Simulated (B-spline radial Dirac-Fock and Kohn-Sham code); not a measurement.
These are calculated numbers from a radial atomic solver; the model is Dirac-Fock densities.

Q: This computed X-ray form factor belongs to an atom or ion in its tabulated ground configuration. Which?

```csv
sin θ/λ (Å⁻¹),f₀
0.1,11.985
0.2,11.941
0.25,11.908
0.6,11.493
1.2,10.233
1.4,9.737
2,8.268
2.5,7.189
4,4.733
```

A: Pm⁴⁹⁺, with 12 electrons in [Ne] 3s2. f₀ tends to the number of electrons as s goes to zero, which the first rows give only roughly, and the rate of fall reflects the nuclear charge, 61.

Q: This computed X-ray form factor belongs to an atom or ion in its tabulated ground configuration. Which?

```tsv
sin θ/λ (Å⁻¹)	f₀
0.09	2.000
0.12	2.000
0.14	2.000
0.23	2.000
0.36	2.000
0.43	2.000
0.58	1.999
1.49	1.994
2.38	1.986
```

A: Db¹⁰³⁺, with 2 electrons in 1s2. f₀ tends to the number of electrons as s goes to zero, which the first rows give only roughly, and the rate of fall reflects the nuclear charge, 105.

Q: This computed X-ray form factor belongs to an atom or ion in its tabulated ground configuration. Which?

```csv
sin θ/λ (Å⁻¹),f₀
0.1,10.996
0.3,10.960
0.4,10.929
0.5,10.890
0.6,10.842
0.9,10.652
3,8.179
4,6.893
6,4.730
```

A: At⁷⁴⁺, with 11 electrons in [Ne] 3s1. f₀ tends to the number of electrons as s goes to zero, which the first rows give only roughly, and the rate of fall reflects the nuclear charge, 85.

Q: This computed X-ray form factor belongs to an atom or ion in its tabulated ground configuration. Which?

| sin θ/λ (Å⁻¹) | f₀ |
| --- | --- |
| 0.1 | 2.996 |
| 0.25 | 2.973 |
| 0.3 | 2.961 |
| 0.35 | 2.947 |
| 0.4 | 2.931 |
| 0.9 | 2.686 |
| 1 | 2.624 |
| 1.4 | 2.361 |
| 5 | 1.154 |

A: Cu²⁶⁺, with 3 electrons in [He] 2s1. f₀ tends to the number of electrons as s goes to zero, which the first rows give only roughly, and the rate of fall reflects the nuclear charge, 29.
